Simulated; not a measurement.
All-electron atom: Sg VI in [Rn] 5f14 6d1 (the NIST ground configuration). All-electron calculation, scalar-relativistic Kohn-Sham, PBE, spin-polarised, spherical densities, finite nucleus; open shells are filled with parallel spins first (spin-orbit coupling, left out, can overturn this in heavy ions); Fermi nuclear charge, rms radius 5.97 fm (estimated from 0.836 A^(1/3) + 0.57 fm). Program: a radial shooting solver on a logarithmic mesh with Libxc functionals.

Local quantities along the radius. ELF = 1/(1 + alpha^2) is the electron localisation function; alpha = (tau - tau_W)/tau_unif compares the Pauli kinetic energy density with that of the uniform gas (summed over spins); s = |grad rho|/(2 (3 pi^2)^(1/3) rho^(4/3)) is the reduced gradient. tau is taken from the large components.

r (bohr),ELF,alpha,s
0.0008611,1.000,0.01691,1.022
0.001158,1.000,0.02095,0.9016
0.001556,0.999,0.02707,0.8128
0.002109,0.999,0.03723,0.7515
0.002836,0.997,0.05446,0.7191
0.003844,0.992,0.08810,0.7127
0.005168,0.976,0.1566,0.7310
0.006948,0.912,0.3114,0.7648
0.009416,0.688,0.6736,0.7747
0.01266,0.396,1.234,0.6618
0.01702,0.356,1.346,0.4137
0.02307,0.583,0.8460,0.2841
0.03101,0.748,0.5810,0.3471
0.0417,0.654,0.7280,0.4623
0.05651,0.367,1.314,0.4004
0.07598,0.486,1.028,0.1974
0.103,0.698,0.6579,0.3030
0.1384,0.450,1.106,0.4246
0.1861,0.415,1.186,0.1753
0.2522,0.707,0.6437,0.2895
0.3391,0.458,1.088,0.5311
0.456,0.378,1.283,0.2458
0.618,0.643,0.7447,0.3175
0.8308,0.501,0.9986,0.4690
1.117,0.498,1.003,0.5500
1.514,0.512,0.9754,0.8833
2.035,0.245,1.758,1.727
2.758,0.032,5.461,3.886
3.709,0.002,21.98,10.62
4.986,0.000,183.1,44.41

On this mesh the ELF has minima near r = 0.015, 0.066, 0.16, 0.39, 0.97 bohr, which separate the shells, and maxima near 0.031 (0.75), 0.10 (0.70), 0.25 (0.71), 0.62 (0.64), 1.3 (0.53).

Run time: the calculation behind this took 0.39 s of wall time on one thread (processor not recorded).
